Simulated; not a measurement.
**Worked example: the barrier**

An elementary step of CH7NO2Si, closed shell (CH₇NO₂Si ([CH3][Si]([NH2])([OH])[OH]) → SiNH₃O₂ ([NH][Si]([OH])[OH]) + CH₄; bonds formed: C2–H4; bonds broken: Si1–C2, N3–H4). “Start” is the structure reached by relaxing down from the saddle towards the reactants; PBE0-D4/def2-TZVP structures. The saddle:

| atom | x (Å) | y (Å) | z (Å) |
| --- | --- | --- | --- |
| Si1 | -0.4182 | 0.5725 | 0.1541 |
| C2 | 0.9621 | -1.0319 | -0.2317 |
| N3 | -0.4471 | 0.9220 | -1.4180 |
| H4 | 0.5079 | -0.1778 | -1.0879 |
| O5 | 0.3088 | 1.4724 | 1.3025 |
| O6 | -1.5876 | -0.2321 | 0.9715 |
| H7 | 1.3697 | -0.8458 | 0.7652 |
| H8 | 0.4024 | -1.9642 | -0.2422 |
| H9 | 1.8448 | -1.1300 | -0.8728 |
| H10 | -0.6967 | 1.7370 | -1.9503 |
| H11 | -0.0059 | 1.3349 | 2.1990 |
| H12 | -2.2401 | -0.6571 | 0.4108 |

Program: an electronic-structure code. Basis: def2-TZVPP and def2-QZVPP. Cores are frozen in the correlated methods.

Energies in eV:

| quantity | saddle | start |
| --- | --- | --- |
| Hartree–Fock, triple zeta (X = 3) | -14563.30600 | -14567.38500 |
| Hartree–Fock, quadruple zeta (X = 4) | -14563.90924 | -14567.97890 |
| MP2 correlation, X = 3 | -27.82531 | -27.06544 |
| MP2 correlation, X = 4 | -29.91661 | -29.15097 |
| CCSD(T) correlation, X = 3 | -29.58432 | -28.91411 |

Work out the barrier at the basis limit: extrapolate Hartree–Fock as E(X) = E∞ + A exp(−7.88 √X) and the MP2 correlation as E(X) = E∞ + B X^−2.97 (the exponents that Neese and Valeev fitted for def2-TZVPP and QZVPP), then add CCSD(T) − MP2 in triple zeta.

Each step is linear, so take the differences first (saddle − start): Hartree–Fock 4.07900 (X = 3) and 4.06966 (X = 4); MP2 correlation -0.75987 and -0.76564; CCSD(T) correlation -0.67021.
Two points give E∞ = E(4) + w [E(4) − E(3)], with w = 1/(exp(7.88 (2 − √3)) − 1) = 0.1377 for Hartree–Fock and w = 1/((4/3)^2.97 − 1) = 0.7407 for the correlation.
Hartree–Fock: 4.06966 + 0.1377 × (-0.00934) = 4.0684 eV.
MP2 correlation: -0.76564 + 0.7407 × (-0.00577) = -0.7699 eV.
CCSD(T) − MP2: -0.67021 − (-0.75987) = 0.0897 eV.
Sum: 4.0684 + (-0.7699) + 0.0897 = 3.3882 eV, or 78.13 kcal/mol. Plain CCSD(T) in triple zeta gives 3.4088 eV, so the larger basis shifts the result by -0.0206 eV.

No T1 diagnostic of these runs exceeds 0.014.

Labels in which every atom is bracketed show which atoms are joined, not bond orders.

For scale, one of the runs: CCSD(T)/def2-TZVPP, 264 basis functions, launched by `dft run in.yaml --threads 8 --pin off --events-out ev --progress --plain --max-ram 19148MiB`. Time: 68 s of wall clock on 8 CPU threads of an Intel Xeon Platinum 8259CL; the host was shared. Peak host memory: 6.8 GiB.
